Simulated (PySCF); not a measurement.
The multiplicity was assumed; other spin states weren't computed. The geometry has D9h symmetry (within 0.05 Å) and had no frequency check at the DFT level, so a distortion to lower symmetry isn't ruled out.

Delta-SCF ions had no search for a lower state. Excitations are Tamm–Dancoff values on a coarser integration grid. The basis has no diffuse functions, so Rydberg states are missing or too high.

cyclo-B9N9 (charge 0, multiplicity 1)

Method: CAM-B3LYP-D3(BJ)/def2-SVP in PySCF.

The HOMO is -9.04 eV, the dipole moment is 0.00 D and the LUMO is -0.06 eV. The HOMO–LUMO gap is 8.97 eV and the S1 excitation (TDA) comes out as 5.61 eV. The S1 oscillator strength is 0.000 and the vertical ionisation energy (Delta-SCF) is 9.60 eV. The total energy comes out as -716.1527 Ha and the cost is about 20 core-minutes (a rough figure).

Bonds (Å): B1–N2 1.312, B1–N18 1.312, N2–B3 1.312, B3–N4 1.312, N4–B5 1.312, B5–N6 1.312, N6–B7 1.312, B7–N8 1.312, N8–B9 1.312, B9–N10 1.312, N10–B11 1.312, B11–N12 1.312, N12–B13 1.312, B13–N14 1.312, N14–B15 1.312, B15–N16 1.312, N16–B17 1.312, B17–N18 1.312. Angles (°): N2–B1–N18 177.6, B1–N2–B3 142.4, N2–B3–N4 177.6, B3–N4–B5 142.4, N4–B5–N6 177.6, B5–N6–B7 142.4, N6–B7–N8 177.6, B7–N8–B9 142.4, N8–B9–N10 177.6, B9–N10–B11 142.4, N10–B11–N12 177.6, B11–N12–B13 142.4, N12–B13–N14 177.6, B13–N14–B15 142.4, N14–B15–N16 177.6, B15–N16–B17 142.5, N16–B17–N18 177.6, B1–N18–B17 142.4.
Charge 0, spin multiplicity 1.
